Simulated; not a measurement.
Results of a calculation; reference values are marked as such.
Ts, 117 electrons, occupied as [Rn] 5f14 6d10 7s2 7p5 (a chosen configuration; the ground configuration is not known). Code: a radial shooting solver on a logarithmic mesh with Libxc functionals. Model: Dirac Kohn-Sham, PBE, spin-unpolarised, spherical densities, finite nucleus; open shells fill j = l - 1/2 first; Fermi nuclear charge, rms radius 6.13 fm (estimated from 0.836 A^(1/3) + 0.57 fm).

Radial electron density D(r) = 4 pi r^2 rho(r):

```
   r/bohr * D(r) (the largest magnitude, 239, reaches the edge; | marks zero)
0.0008151 |                  *
 0.001122 |                        *
 0.001558 |                                *
 0.002146 |                                       *
 0.002955 |                                              *
  0.00407 |                                                  *
 0.005604 |                                                   *
 0.007718 |                                               *
  0.01063 |                                          *
  0.01464 |                                          *
  0.02032 |                                                 *
  0.02798 |                                                      *
  0.03853 |                                                 *
  0.05307 |                                             *
  0.07308 |                                                      *
   0.1006 |                                                   *
   0.1386 |                                       *
   0.1909 |                                            *
   0.2649 |                               *
   0.3649 |                  *
   0.5025 |                  *
    0.692 |           *
   0.9529 |      *
    1.312 |   *
    1.807 | *
    2.489 |*
    3.455 *
    4.758 *
    6.552 *
    9.023 *
```

D(r) has 5 maxima, at r = 0.00485, 0.0282, 0.0831, 0.195, 0.449 bohr, and minima at 0.0126, 0.0498, 0.143, 0.383 bohr, inside which lie 2.34, 10.40, 30.26, 63.86 electrons.

Cost: the calculation behind this took 0.25 s of wall time on one thread (processor not recorded).
